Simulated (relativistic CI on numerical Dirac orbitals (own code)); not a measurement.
## Level scheme of Mt⁶⁴⁺

Method of calculation: Dirac-Coulomb-Breit CI, KLI orbitals optimised for each configuration, QED by a radiative potential, unscaled Slater integrals (own radial code, finite nucleus).

Configurations in the expansion (outside the closed core [Ar] 3d10): 4s²4p⁶4d⁹, 4s²4p⁶4d⁸4f, 4s²4p⁵4d¹⁰, 4s²4p⁵4d⁹4f, 4s4p⁶4d¹⁰, 4s4p⁶4d⁹4f, 4s²4p⁶4d⁸5s, 4s²4p⁶4d⁷4f5s, 4s²4p⁶4d⁸5p, 4s²4p⁶4d⁸5d, 4s²4p⁵4d⁹5s, 4s²4p⁶4d⁷5s², 4s²4p⁶4d⁶4f5s², 4s²4p⁵4d⁷4f5s², 4s4p⁶4d⁷4f5s². Double excitations out of closed p, d and f shells are left out; levels of such configurations are missing from the list, as are those of other unlisted configurations, and high levels can miss mixing partners.

The lowest level is 4s²4p⁶4d⁹ ²D5/2, with 100 % of that term; Hund's rules for 4s²4p⁶4d⁹ give ²D with J = 5/2, in agreement.

```tsv
No.	Configuration	Term	J	E (10³ cm⁻¹)	%	Next component (%)
1	4s²4p⁶4d⁹	²D	5/2	0.0	100	
2	4s²4p⁶4d⁹	²D	3/2	1065.2	100	
3	4d⁸(1D)4f	²F°	5/2	2909.9	29	26 ⁴D°
4	4d⁸(3F)4f	⁴P°	3/2	2932.9	35	20 ⁴D°
5	4d⁸(3F)4f	⁴F°	7/2	2943.0	37	22 ²G°
6	4d⁸(3F)4f	²I°	13/2	2964.9	46	31 ⁴I°
7	4d⁸(3F)4f	⁴G°	9/2	2982.8	32	24 ²H°
8	4d⁸(1D)4f	²F°	5/2	2990.8	38	20 ⁴F°
9	4d⁸(3F)4f	⁴H°	11/2	3001.7	35	31 ²H°
10	4d⁸(1D)4f	²G°	7/2	3033.8	34	23 ⁴F°
11	4d⁸(1D)4f	²D°	3/2	3043.1	47	25 ⁴D°
12	4d⁸(1D)4f	²H°	9/2	3068.3	37	26 ²G°
13	4d⁸(1D)4f	²P°	1/2	3076.3	50	46 ⁴D°
14	4d⁸(1S)4f	²F°	5/2	3174.9	54	23 ⁴G°
15	4d⁸(3F)4f	⁴I°	15/2	3266.2	82	18 ²K°
16	4d⁸(3F)4f	²P°	1/2	3273.8	46	32 ²S°
17	4d⁸(3F)4f	²G°	9/2	3279.6	53	32 ⁴F°
18	4d⁸(3F)4f	⁴H°	13/2	3300.0	68	29 ²I°
19	4d⁸(3F)4f	²F°	7/2	3328.4	50	24 ⁴D°
20	4d⁸(1D)4f	²H°	11/2	3331.8	47	46 ⁴G°
21	4d⁸(1D)4f	²P°	3/2	3359.0	38	26 ²D°
22	4d⁸(1D)4f	²G°	9/2	3388.1	47	37 ⁴F°
23	4d⁸(1D)4f	²D°	5/2	3417.0	48	26 ²F°
24	4d⁸(3F)4f	⁴G°	11/2	3420.3	50	41 ²H°
25	4d⁸(3P)4f	²D°	3/2	3451.9	38	34 ²P°
26	4d⁸(1S)4f	²F°	7/2	3519.4	53	21 ⁴D°
27	4d⁸(1G)4f	²F°	5/2	3536.8	27	24 ²D°
28	4d⁸(1D)4f	²F°	7/2	3538.7	28	22 ⁴F°
29	4s²4p⁵4d¹⁰	²P°	3/2	3739.2	65	12 4s²4p⁶4d⁸4f ²P°
30	4d⁸(3P)4f	⁴F°	3/2	3945.3	74	12 ²D°
31	4d⁸(3F)4f	⁴D°	1/2	3985.3	42	34 ⁴P°
32	4d⁸(3F)4f	⁴G°	5/2	3991.3	38	34 ⁴F°
33	4d⁸(3F)4f	⁴I°	11/2	4008.9	61	25 ²I°
34	4d⁸(3F)4f	⁴H°	9/2	4020.1	48	29 ²G°
35	4d⁸(3F)4f	⁴D°	3/2	4020.9	31	29 ⁴F°
36	4d⁸(3F)4f	⁴H°	7/2	4026.9	36	28 ⁴G°
37	4d⁸(1G)4f	²K°	13/2	4040.7	76	16 ²I°
38	4d⁸(3P)4f	²G°	9/2	4065.2	30	27 ²H°
39	4d⁸(1G)4f	²D°	5/2	4078.4	31	31 ²F°
40	4d⁸(3P)4f	⁴D°	1/2	4102.4	59	24 ²P°
41	4d⁸(1G)4f	²F°	7/2	4103.1	42	29 ²G°
42	4d⁸(3P)4f	⁴D°	3/2	4145.7	49	25 ²D°
43	4d⁸(3P)4f	⁴G°	5/2	4160.1	36	27 ²D°
44	4d⁸(1G)4f	²I°	11/2	4162.5	68	23 ²H°
45	4d⁸(3P)4f	⁴G°	7/2	4169.3	48	31 ²G°
```

Energies count from the lowest computed level; ° marks odd parity. Percentages are summed over parent terms; the parents shown are those of the largest component, closed shells are left out there.

The mean weight of the leading LS term, summed over parents, in these 45 levels is 48 %, and that of the leading jj configuration (from the same eigenvectors) 97 %, so jj coupling describes them better and the LS labels are nominal.

At this charge energies of transitions that change n are usually good to better than 1 %, and those within a shell (Δn = 0) to a few per cent.

LS names give the leading component of a level, which can be under half, so a name can repeat, a term be missing and a line seem to break the LS rules.

The run behind this took 3.3 s (wall time) on one thread of Arm Neoverse N1. The host was shared, so the time is rough.
